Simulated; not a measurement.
Consider the redistribution: `[SiH3]N([SiH2]Cl)[SiH2]Cl` + `C[SiH](N)N` → `N[SiH](N)[SiH3]` + `CN([SiH2]Cl)[SiH2]Cl`.

Computed with an electronic-structure code on PBE0-D4/def2-TZVP structures; ΔE is electronic, products minus reactants. CBS: MP2 limit from def2 TZ/QZ plus the TZ coupled-cluster correction, frozen cores. Each species was taken in one conformer, which may not be the lowest.

| level | ΔE (kcal/mol) |
| --- | --- |
| HF/def2-QZVPP | 34.1 |
| SCS-MP2/def2-QZVPP | 35.4 |

Question: What does CCSD(T)/CBS give? (An estimate is asked.)

Answer: the program gave: +33.9 kcal/mol. The listed levels differ from it by 0.2, 1.5 kcal/mol.

Largest T1 diagnostic among the species: 0.011.

The D4 term adds +1.7 kcal/mol with B3LYP and +0.8 kcal/mol with PBE0; it sums over pairs of atoms, weighted by their polarisabilities, and B3LYP, whose exchange is more repulsive, gets the larger term. From PBE to PBE0 (25 % exact exchange), in def2-TZVPP and without D4, ΔE moves by +2.6 kcal/mol.

B3LYP here is the variant with VWN-RPA as its local correlation; programs differ in this.

CCSD(T)/CBS has its own doubt, a few kJ/mol and more with outer-core shells, so smaller differences from it don't rank the levels.

Wall times of runs on species here: PBE0-D4/def2-TZVP vibrational analysis (2 runs), 1.8 to 2.1 min each. They ran on 4 threads of Arm Neoverse V2 (where recorded). Some shared hosts; development build.
